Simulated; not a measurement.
C3H7O (SMILES C[C](C)O), doublet, at a GFN2-xTB geometry. Base run: the program with SVWN5/3-21G.

Input for the program:
Input:
```yaml
crystal:
  periodic: [false, false, false]
  atoms:
    - {symbol: C, position_ang: [1.30861165, -0.66808246, 0.05267166]}
    - {symbol: C, position_ang: [-0.00226890, -0.00591686, -0.17384347]}
    - {symbol: C, position_ang: [-1.27029302, -0.62710254, 0.29491680]}
    - {symbol: O, position_ang: [0.06023236, 1.37157344, -0.29096905]}
    - {symbol: H, position_ang: [1.53836213, -0.77241003, 1.12095110]}
    - {symbol: H, position_ang: [1.31221258, -1.66639962, -0.38308611]}
    - {symbol: H, position_ang: [2.09542902, -0.07348666, -0.40356032]}
    - {symbol: H, position_ang: [-2.13152788, -0.19910151, -0.22168556]}
    - {symbol: H, position_ang: [-1.42994138, -0.48737857, 1.37424529]}
    - {symbol: H, position_ang: [-1.24957241, -1.69737896, 0.10318956]}
    - {symbol: H, position_ang: [-0.83311926, 1.73017914, -0.30477162]}
basis:
  gaussian:
    orbitals: 3-21G.json
hamiltonian:
  xc: {name: SVWN5}
magnetization: {spin_polarized: true, initial_magnetization: 1}
```
The basis file holds 3-21G in the JSON format of the Basis Set Exchange.

Each row names what was changed in the base input (with any setting that the change needs).

```json
[
 {"change": "base", "ΔE vs base (mEh)": "0.000"},
 {"change": "accuracy = high", "ΔE vs base (mEh)": "0.029"},
 {"change": "point_charge = charge:1.0 position_ang:4.2041, 2.5626, 1.1146", "ΔE vs base (mEh)": "-8.736"},
 {"change": "fitting.mean_field = cc-pVTZ-JKFIT", "ΔE vs base (mEh)": "-0.117"},
 {"change": "point_charge = charge:-1.0 position_ang:-4.4696, -0.8687, -2.6155", "ΔE vs base (mEh)": "-6.085"},
 {"change": "nuclear_model = gaussian", "ΔE vs base (mEh)": "0.018"},
 {"change": "lower_state_search = off", "ΔE vs base (mEh)": "0.000"},
 {"change": "fitting.mean_field = def2-universal-JKFIT", "ΔE vs base (mEh)": "-0.188"},
 {"change": "final_grid = 14, 28, 59", "ΔE vs base (mEh)": "0.000"},
 {"change": "final_grid = 10, 20, 41", "ΔE vs base (mEh)": "0.000"},
 {"change": "lower_state_search = light", "ΔE vs base (mEh)": "0.000"}
]
```
